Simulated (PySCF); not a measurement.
Start geometry of `F[C@@H]1CC[CH2][GeH2]1` from GFN2-xTB (Å):
```
atom  x, y, z in Å
F1    -1.3941    1.4608    1.0259
C2    -0.7418    1.2010   -0.1646
C3    -1.1410   -0.1854   -0.6582
C4    -0.3607   -1.2183    0.2020
C5     1.1057   -0.9416    0.1588
Ge6    1.1993    1.0474    0.2976
H7    -1.0269    1.9841   -0.8648
H8    -0.7902   -0.2697   -1.6968
H9    -2.2037   -0.3166   -0.5788
H10   -0.7597   -1.1381    1.2418
H11   -0.6203   -2.2330   -0.1387
H12    1.6368   -1.4622    0.9712
H13    1.5035   -1.2560   -0.7899
H14    2.1115    1.7133   -0.6754
H15    1.4663    1.5969    1.6625
```

**Question.** What comes out of this run: PBE0-D3(BJ)/def2-SVP geometry optimisation, gas phase in PySCF 2.14.0?

**Answer.** 
```
atom  x, y, z in Å
F1    -1.1630    1.4153    1.2551
C2    -0.5255    1.2229    0.0353
C3    -0.9374   -0.1235   -0.5358
C4    -0.2309   -1.2418    0.2368
C5     1.2824   -0.9880    0.2394
Ge6    1.4231    0.9762    0.3725
H7    -0.7977    2.0603   -0.6264
H8    -0.6379   -0.1542   -1.5991
H9    -2.0348   -0.2282   -0.5046
H10   -0.6100   -1.2334    1.2724
H11   -0.4807   -2.2307   -0.1805
H12    1.8012   -1.5152    1.0524
H13    1.7405   -1.3114   -0.7092
H14    2.3144    1.5982   -0.7212
H15    1.8335    1.5028    1.7567
```

The energy falls by 0.153 eV over 8 energy and gradient evaluations, the largest force component goes from 0.0371 to 4.0e-04 Eh/bohr, and the atoms move by 0.079 Å rms after alignment. The bond that changes most is Ge6–H14 (ends: germanium bonded to 2 C and 2 H; Ge–H hydrogen), which lengthens by 0.051 Å. Bonds longer at the end by more than 0.005 Å: 8 of 15; shorter: 5. Among the angles that change most is H8–C3–H9, from 112.1° to 107.1°. Rotational constants go from 3054, 2329, 1564 to 3047, 2306, 1564 MHz. The orientation of the end geometry is arbitrary; only internal coordinates are fixed.

The run used 147 basis functions and 45 SCF cycles in all. Hardware: Arm Neoverse V1, one thread (shared host). Cost: 80 s of wall time, 0.60 GiB resident at most.

Not checked by PBE0-D3(BJ)/def2-SVP frequencies. One conformer, not necessarily the lowest.
